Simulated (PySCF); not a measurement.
PySCF job for dichloro(disilanyl)silane (Cl2H6Si3), SMILES [SiH3][SiH2][SiH](Cl)Cl, M06-2X/def2-TZVP. Geometry: B3LYP-D3(BJ)/def2-SVP. Other conformers were not sampled.

```python
import numpy as np
from pyscf import gto, scf, dft, lo
from pyscf.data import radii
from pyscf.prop.polarizability import rks as pol

mol = gto.M(
    atom='''
    Si   -2.51017389   -0.38246005    0.24406667
    Si   -0.88369873   -0.40485313   -1.45367750
    Si    1.13943668    0.11981709   -0.40599314
    Cl    0.89207562    1.98303309    0.48964071
    Cl    1.44187174   -1.31075550    1.07630600
    H    -2.14406558   -1.39531161    1.27367440
    H    -3.85574838   -0.70368579   -0.31449321
    H    -2.53912889    0.97213765    0.86395192
    H    -1.17362148    0.61581941   -2.50413902
    H    -0.77455534   -1.75117458   -2.08996752
    H     2.37211761    0.17844136   -1.23166508
    ''',
    basis='def2-TZVP',
    charge=0,
    spin=0,
    max_memory=1600,
    verbose=4,
)
mf = dft.RKS(mol, xc='m06-2x').density_fit(auxbasis='def2-universal-jkfit')
mf.grids.level = 4
mf.conv_tol = 1e-10
mf.max_cycle = 100
mf.kernel()
mf.analyze()

# [left out here: the lines that compute and print the populations, bond orders and multipoles]
```

Program output:

```
PySCF version 2.14.0

[INPUT] verbose = 4
[INPUT] num. atoms = 11
[INPUT] num. electrons = 82
[INPUT] charge = 0
[INPUT] spin (= nelec alpha-beta = 2S) = 0
[INPUT] symmetry False subgroup None
[INPUT] Mole.unit = angstrom
[INPUT] Symbol           X                Y                Z      unit          X                Y                Z       unit  Magmom
[INPUT]  1 Si    -2.510173890000  -0.382460050000   0.244066670000 AA   -4.743541177134  -0.722744748087   0.461219162435 Bohr   0.0
[INPUT]  2 Si    -0.883698730000  -0.404853130000  -1.453677500000 AA   -1.669948576326  -0.765061536373  -2.747052348442 Bohr   0.0
[INPUT]  3 Si     1.139436680000   0.119817090000  -0.405993140000 AA    2.153223261484   0.226421485142  -0.767215843052 Bohr   0.0
[INPUT]  4 Cl     0.892075620000   1.983033090000   0.489640710000 AA    1.685778604202   3.747389436050   0.925286841338 Bohr   0.0
[INPUT]  5 Cl     1.441871740000  -1.310755500000   1.076306000000 AA    2.724742695350  -2.476968911267   2.033923566226 Bohr   0.0
[INPUT]  6 H     -2.144065580000  -1.395311610000   1.273674400000 AA   -4.051696739307  -2.636756801326   2.406895787870 Bohr   0.0
[INPUT]  7 H     -3.855748380000  -0.703685790000  -0.314493210000 AA   -7.286308443435  -1.329773420848  -0.594306034935 Bohr   0.0
[INPUT]  8 H     -2.539128890000   0.972137650000   0.863951920000 AA   -4.798258197071   1.837073913878   1.632632513592 Bohr   0.0
[INPUT]  9 H     -1.173621480000   0.615819410000  -2.504139020000 AA   -2.217823171107   1.163730027091  -4.732136925637 Bohr   0.0
[INPUT] 10 H     -0.774555340000  -1.751174580000  -2.089967520000 AA   -1.463697460919  -3.309240352500  -3.949466222036 Bohr   0.0
[INPUT] 11 H      2.372117610000   0.178441360000  -1.231665080000 AA    4.482652618158   0.337205299695  -2.327509678391 Bohr   0.0

nuclear repulsion = 497.84895827784
number of shells = 89
number of NR pGTOs = 363
number of NR cGTOs = 221
basis = def2-TZVP
ecp = {}


******** <class 'pyscf.df.df_jk.DFRKS'> ********
method = DFRKS
initial guess = minao
damping factor = 0
level_shift factor = 0
DIIS = <class 'pyscf.scf.diis.CDIIS'>
diis_start_cycle = 1
diis_space = 8
diis_damp = 0
SCF conv_tol = 1e-10
SCF conv_tol_grad = None
SCF max_cycles = 100
direct_scf = False
XC library pyscf.dft.libxc version 7.1.2
    S. Lehtola, C. Steigemann, M. J. T. Oliveira, and M. A. L. Marques,  SoftwareX 7, 1–5 (2018)
XC functionals = m06-2x
    Y. Zhao and D. G. Truhlar,  Theor. Chem. Acc. 120, 215 (2008)
    Y. Zhao and D. G. Truhlar,  Theor. Chem. Acc. 120, 215 (2008)
radial grids:
    Treutler-Ahlrichs [JCP 102, 346 (1995); DOI:10.1063/1.469408] (M4) radial grids

becke partition: Becke, JCP 88, 2547 (1988); DOI:10.1063/1.454033
pruning grids: <function nwchem_prune>
grids dens level: 4
symmetrized grids: False
atomic radii adjust function: <function treutler_atomic_radii_adjust>
small_rho_cutoff = 0
Set gradient conv threshold to 1e-05
Initial guess from minao.
tot grids = 238384
******** <class 'pyscf.df.df.DF'> ********
auxbasis = def2-universal-jkfit
init E= -1792.56577811997
  HOMO = -0.283894603538556  LUMO = -0.0332824774379577  gap/eV = 6.81950
cycle= 1 E= -1792.48822739684  delta_E= 0.0776  |g|= 0.382  |ddm|=  2.4
  HOMO = -0.354427215781766  LUMO = -0.0356037531556818  gap/eV = 8.67563
cycle= 2 E= -1792.49474026362  delta_E= -0.00651  |g|= 0.389  |ddm|= 0.654
  HOMO = -0.332648805995216  LUMO = 0.000397153433362659  gap/eV = 9.06264
cycle= 3 E= -1792.53448083458  delta_E= -0.0397  |g|= 0.0371  |ddm|= 0.333
  HOMO = -0.33379082934275  LUMO = 0.000962582226594838  gap/eV = 9.10910
cycle= 4 E= -1792.53488975771  delta_E= -0.000409  |g|= 0.0136  |ddm|= 0.0438
  HOMO = -0.333834628920833  LUMO = 0.00198927750324297  gap/eV = 9.13823
cycle= 5 E= -1792.53494379882  delta_E= -5.4e-05  |g|= 0.00417  |ddm|= 0.0161
  HOMO = -0.334220055968302  LUMO = 0.0016952169171423  gap/eV = 9.14072
cycle= 6 E= -1792.53494881052  delta_E= -5.01e-06  |g|= 0.000718  |ddm|= 0.00405
  HOMO = -0.334234368609533  LUMO = 0.00170664356257835  gap/eV = 9.14142
cycle= 7 E= -1792.53494898756  delta_E= -1.77e-07  |g|= 0.000234  |ddm|= 0.000984
  HOMO = -0.334238634237693  LUMO = 0.00170629021922743  gap/eV = 9.14153
cycle= 8 E= -1792.53494900509  delta_E= -1.75e-08  |g|= 4.71e-05  |ddm|= 0.000266
  HOMO = -0.334237912298796  LUMO = 0.00170812005707189  gap/eV = 9.14156
cycle= 9 E= -1792.53494900596  delta_E= -8.72e-10  |g|= 1.09e-05  |ddm|= 6.32e-05
  HOMO = -0.334238348812871  LUMO = 0.00170797850064107  gap/eV = 9.14157
cycle= 10 E= -1792.53494900601  delta_E= -5.46e-11  |g|= 2.61e-06  |ddm|= 1.81e-05
  HOMO = -0.334237931815412  LUMO = 0.00170825106930749  gap/eV = 9.14156
Extra cycle  E= -1792.53494900601  delta_E= 7.28e-12  |g|= 1.86e-06  |ddm|= 4.91e-06
converged SCF energy = -1792.53494900601
**** SCF Summaries ****
Total Energy =                       -1792.534949006006855
Nuclear Repulsion Energy =             497.848958277839529
[...]
pop of  1 Si 3py          0.87454
pop of  1 Si 3pz          0.90416
pop of  1 Si 4px          0.00666
pop of  1 Si 4py          0.00696
pop of  1 Si 4pz          0.00716
pop of  1 Si 5px          0.00032
pop of  1 Si 5py          0.00031
pop of  1 Si 5pz          0.00014
pop of  1 Si 6px          0.00001
pop of  1 Si 6py          0.00002
pop of  1 Si 6pz          0.00001
pop of  1 Si 3dxy         0.00199
pop of  1 Si 3dyz         0.00719
pop of  1 Si 3dz^2        0.00287
pop of  1 Si 3dxz         0.00862
pop of  1 Si 3dx2-y2      0.00939
pop of  1 Si 4dxy         0.00059
pop of  1 Si 4dyz         0.00245
pop of  1 Si 4dz^2        0.00081
pop of  1 Si 4dxz         0.00081
pop of  1 Si 4dx2-y2      0.00140
pop of  1 Si 4f-3         0.00048
pop of  1 Si 4f-2         0.00031
pop of  1 Si 4f-1         0.00019
pop of  1 Si 4f+0         0.00011
pop of  1 Si 4f+1         0.00041
pop of  1 Si 4f+2         0.00181
pop of  1 Si 4f+3         0.00033
pop of  2 Si 1s           1.99999
pop of  2 Si 2s           1.99971
pop of  2 Si 3s           1.08144
pop of  2 Si 4s           0.00577
pop of  2 Si 5s           0.00022
pop of  2 Si 2px          1.99994
pop of  2 Si 2py          1.99993
pop of  2 Si 2pz          1.99993
pop of  2 Si 3px          0.93298
pop of  2 Si 3py          0.55084
pop of  2 Si 3pz          0.66724
pop of  2 Si 4px          0.00950
pop of  2 Si 4py          0.01282
pop of  2 Si 4pz          0.01187
pop of  2 Si 5px          0.00034
pop of  2 Si 5py          0.00044
pop of  2 Si 5pz          0.00049
pop of  2 Si 6px          0.00002
pop of  2 Si 6py          0.00001
pop of  2 Si 6pz          0.00001
pop of  2 Si 3dxy         0.01092
pop of  2 Si 3dyz         0.01198
pop of  2 Si 3dz^2        0.00958
pop of  2 Si 3dxz         0.01415
pop of  2 Si 3dx2-y2      0.01280
pop of  2 Si 4dxy         0.00078
pop of  2 Si 4dyz         0.00238
pop of  2 Si 4dz^2        0.00069
pop of  2 Si 4dxz         0.00245
pop of  2 Si 4dx2-y2      0.00307
pop of  2 Si 4f-3         0.00059
pop of  2 Si 4f-2         0.00092
pop of  2 Si 4f-1         0.00096
pop of  2 Si 4f+0         0.00026
pop of  2 Si 4f+1         0.00037
pop of  2 Si 4f+2         0.00248
pop of  2 Si 4f+3         0.00034
pop of  3 Cl 1s           1.99999
pop of  3 Cl 2s           1.99975
pop of  3 Cl 3s           1.86196
pop of  3 Cl 4s           0.00134
pop of  3 Cl 5s           0.00023
pop of  3 Cl 2px          1.99998
pop of  3 Cl 2py          1.99997
pop of  3 Cl 2pz          1.99998
pop of  3 Cl 3px          1.93510
pop of  3 Cl 3py          1.62000
pop of  3 Cl 3pz          1.85622
pop of  3 Cl 4px          0.00275
pop of  3 Cl 4py          0.00175
pop of  3 Cl 4pz          0.00164
pop of  3 Cl 5px          0.00009
pop of  3 Cl 5py          0.00039
pop of  3 Cl 5pz          0.00014
pop of  3 Cl 6px          0.00019
pop of  3 Cl 6py          0.00014
pop of  3 Cl 6pz          0.00011
pop of  3 Cl 3dxy         0.00302
pop of  3 Cl 3dyz         0.00699
pop of  3 Cl 3dz^2        0.00255
pop of  3 Cl 3dxz         0.00086
pop of  3 Cl 3dx2-y2      0.00630
pop of  3 Cl 4dxy         0.00040
pop of  3 Cl 4dyz         0.00037
pop of  3 Cl 4dz^2        0.00027
pop of  3 Cl 4dxz         0.00009
pop of  3 Cl 4dx2-y2      0.00025
pop of  3 Cl 4f-3         0.00036
pop of  3 Cl 4f-2         0.00016
pop of  3 Cl 4f-1         0.00029
pop of  3 Cl 4f+0         0.00021
pop of  3 Cl 4f+1         0.00001
pop of  3 Cl 4f+2         0.00049
pop of  3 Cl 4f+3         0.00026
pop of  4 Cl 1s           1.99999
pop of  4 Cl 2s           1.99975
pop of  4 Cl 3s           1.86198
pop of  4 Cl 4s           0.00134
pop of  4 Cl 5s           0.00023
pop of  4 Cl 2px          1.99998
pop of  4 Cl 2py          1.99998
pop of  4 Cl 2pz          1.99998
pop of  4 Cl 3px          1.93393
pop of  4 Cl 3py          1.74038
pop of  4 Cl 3pz          1.73706
pop of  4 Cl 4px          0.00262
pop of  4 Cl 4py          0.00176
pop of  4 Cl 4pz          0.00176
pop of  4 Cl 5px          0.00008
pop of  4 Cl 5py          0.00026
pop of  4 Cl 5pz          0.00027
pop of  4 Cl 6px          0.00017
pop of  4 Cl 6py          0.00015
pop of  4 Cl 6pz          0.00012
pop of  4 Cl 3dxy         0.00179
pop of  4 Cl 3dyz         0.00912
pop of  4 Cl 3dz^2        0.00370
pop of  4 Cl 3dxz         0.00220
pop of  4 Cl 3dx2-y2      0.00290
pop of  4 Cl 4dxy         0.00027
pop of  4 Cl 4dyz         0.00032
pop of  4 Cl 4dz^2        0.00040
pop of  4 Cl 4dxz         0.00024
pop of  4 Cl 4dx2-y2      0.00016
pop of  4 Cl 4f-3         0.00011
pop of  4 Cl 4f-2         0.00026
pop of  4 Cl 4f-1         0.00055
pop of  4 Cl 4f+0         0.00020
pop of  4 Cl 4f+1         0.00009
pop of  4 Cl 4f+2         0.00046
pop of  4 Cl 4f+3         0.00010
pop of  5 H 1s            1.06140
pop of  5 H 2s            0.00330
pop of  5 H 3s            0.00050
pop of  5 H 2px           0.00028
pop of  5 H 2py           0.00183
pop of  5 H 2pz           0.00195
pop of  6 H 1s            1.06437
pop of  6 H 2s            0.00322
pop of  6 H 3s            0.00044
pop of  6 H 2px           0.00315
pop of  6 H 2py           0.00023
pop of  6 H 2pz           0.00053
pop of  7 H 1s            1.06141
pop of  7 H 2s            0.00330
pop of  7 H 3s            0.00050
pop of  7 H 2px           0.00005
pop of  7 H 2py           0.00326
pop of  7 H 2pz           0.00075
pop of  8 H 1s            1.05313
pop of  8 H 2s            0.00320
pop of  8 H 3s            0.00047
pop of  8 H 2px           0.00017
pop of  8 H 2py           0.00168
pop of  8 H 2pz           0.00180
pop of  9 H 1s            1.05315
pop of  9 H 2s            0.00320
pop of  9 H 3s            0.00047
pop of  9 H 2px           0.00004
pop of  9 H 2py           0.00290
pop of  9 H 2pz           0.00071
pop of  10 H 1s           1.06709
pop of  10 H 2s           0.00503
pop of  10 H 3s           0.00098
pop of  10 H 2px          0.00351
pop of  10 H 2py          0.00025
pop of  10 H 2pz          0.00137
 [note: PySCF takes these on meta-Lowdin orbitals]
 ** Mulliken atomic charges  **
charge of    0Si =      0.25008
charge of    1Si =      0.11701
charge of    2Si =      0.65179
charge of    3Cl =     -0.30460
charge of    4Cl =     -0.30466
charge of    5H =     -0.06926
charge of    6H =     -0.07194
charge of    7H =     -0.06927
charge of    8H =     -0.06045
charge of    9H =     -0.06047
charge of   10H =     -0.07823
Dipole moment(X, Y, Z, Debye): -0.72170, -0.39895, -1.56031
Mulliken charges [ 0.0351 -0.0036  0.3677 -0.2184 -0.2185  0.0056 -0.0091  0.0057  0.0105
  0.0104  0.0146] spin [0. 0. 0. 0. 0. 0. 0. 0. 0. 0. 0.]
lowdin charges [ 0.1174  0.034  -0.4214  0.2062  0.2061 -0.0254 -0.0307 -0.0253 -0.0149
 -0.0149 -0.0312] spin [0. 0. 0. 0. 0. 0. 0. 0. 0. 0. 0.]
meta_lowdin charges [ 0.2501  0.117   0.6518 -0.3046 -0.3047 -0.0693 -0.0719 -0.0693 -0.0604
 -0.0605 -0.0782] spin [0. 0. 0. 0. 0. 0. 0. 0. 0. 0. 0.]
IAO charges [ 0.344   0.1631  0.7314 -0.3277 -0.3278 -0.0991 -0.1008 -0.0992 -0.0876
 -0.0877 -0.1086] spin [0. 0. 0. 0. 0. 0. 0. 0. 0. 0. 0.]
bond order Si1-Si2: Mayer 0.940, Wiberg (Lowdin) 1.146
bond order Si1-Si3: Mayer 0.027, Wiberg (Lowdin) 0.117
bond order Si2-Si3: Mayer 0.923, Wiberg (Lowdin) 1.113
bond order Si3-Cl4: Mayer 1.152, Wiberg (Lowdin) 1.795
bond order Si3-Cl5: Mayer 1.152, Wiberg (Lowdin) 1.795
bond order Si1-H6: Mayer 0.952, Wiberg (Lowdin) 0.960
bond order Si1-H7: Mayer 0.958, Wiberg (Lowdin) 0.961
bond order Si1-H8: Mayer 0.952, Wiberg (Lowdin) 0.960
bond order Si2-H9: Mayer 0.943, Wiberg (Lowdin) 0.926
bond order Si2-H10: Mayer 0.943, Wiberg (Lowdin) 0.926
bond order Si3-H11: Mayer 0.936, Wiberg (Lowdin) 0.939
dipole / D [-0.7217 -0.3989 -1.5603] traceless quadrupole (Buckingham) / D A [[ 1.7603  0.3893 -2.3097]
 [ 0.3893 -2.8978  0.3527]
 [-2.3097  0.3527  1.1374]]
ESP charges [ 0.0138  0.1346  0.0333 -0.0966 -0.0978  0.0003 -0.0048 -0.0016 -0.0178
 -0.0192  0.0558]
Isotropic polarizability 107.109389035
Polarizability anisotropy 15.5274627872
 [note: both in bohr^3. PySCF takes this anisotropy from the diagonal elements only; the off-diagonal ones (xy = 2.84) are left out, so the rotation-invariant anisotropy is larger]
```

The run converged.
